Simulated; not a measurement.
Reactions of AlBrFHS (`[F][Al]([SH])[Br]`).

Computed with an electronic-structure code on PBE0-D4/def2-TZVP structures; ΔE is electronic, products minus reactants. CCSD(T)/CBS adds triple-zeta CCSD(T) − MP2 to the extrapolated MP2 energy (def2 sets, frozen cores). This one scheme is used for every species, atoms too. Double bonds are as drawn, so ΔE can hold a change between cis and trans. DFT in def2-TZVPP. No spin–orbit coupling; open shells (•) take unrestricted orbitals. Spin–orbit coupling would lower the free atoms: a little for Al, F, S; clearly for Br. For Br outer-core shells are correlated without core-valence functions, so the limit isn't a true one: a few kJ/mol of doubt a bond, and 10 to 20 or more in all where bonds break to atoms. Scalar relativity is left out up to krypton. Each species was taken in one conformer, which may not be the lowest. Close contacts that the SMILES don't draw, and that count in the energies: O···B 1.68 Å in `BCO`.

```
                                                                        reaction  HF/CBS(def2) (kJ/mol)  ωB97M-V (kJ/mol)  ωB97X-V (kJ/mol)  B2PLYP (kJ/mol)
                        `[F][Al]([SH])[Br]` + CH₃OH → `C[O][Al]([SH])[Br]` + H–F                     53                45                45               47
                     `[F][Al]([SH])[Br]` + `BCOC` → `BC[O][Al]([F])[SH]` + `CBr`                     11                 5                 7                2
`[F][Al]([SH])[Br]` + `CC1(S)[SiH2]S1` → `[SH][Al]([SH])[Br]` + `CC1(F)[SiH2]S1`                     99                99                97              104
                            `[F][Al]([SH])[Br]` + H–F → `[F][Al]([F])[Br]` + H₂S                    -80               -63               -65              -69
                        `[F][Al]([SH])[Br]` + `BCO` → `BC[O][Al]([F])[SH]` + HBr                     -1                29                26               23
        `[F][Al]([SH])[Br]` + `N/C=C(\N)F` → `[NH2][Al]([F])[Br]` + `N/C=C(/F)S`                     24                19                20               16
                                  `[F][Al]([SH])[Br]` → Al• + Br• + F• + H• + S•                   1248              1677              1680             1645
                         `[F][Al]([SH])[Br]` + CH₃OH → `C[O][Al]([F])[Br]` + H₂S                    -30               -20               -21              -24
```

**Question.** Give the CCSD(T)/CBS values in the same order. (An estimate is asked.)

**Answer.** The calculation gave: 43, 5, 110, -61, 30, 17, 1695, -19 kJ/mol.

Largest T1 diagnostic: 0.018, for Al•.

Wall-clock times of runs on species here (2 to 11 atoms): PBE0-D4/def2-TZVPP single point (18 runs), 0.15 to 30 s each on 2 to 4 threads; B97M-V/def2-TZVPP single point (14 runs), 0.45 to 29 s each on 2 to 4 threads; wB97X-V/def2-TZVPP single point (18 runs), 0.4 to 25 s each on 2 to 4 threads; PBE0-D4/def2-TZVP relaxation (18 runs), 0.6 s to 6.1 min each on 2 to 4 threads; PBE0-D4/def2-TZVP vibrational analysis (13 runs), 1.2 s to 3.3 min each on 2 to 4 threads; CCSD(T)/def2-TZVPP single point (18 runs), 0.25 s to 4.5 min each on 2 to 4 threads, plus one NVIDIA H100 GPU for one of the runs. They ran on various AMD EPYC and Arm Neoverse processors (where recorded). Some hosts and some GPUs were shared, so the times are rough. The program was a development build.
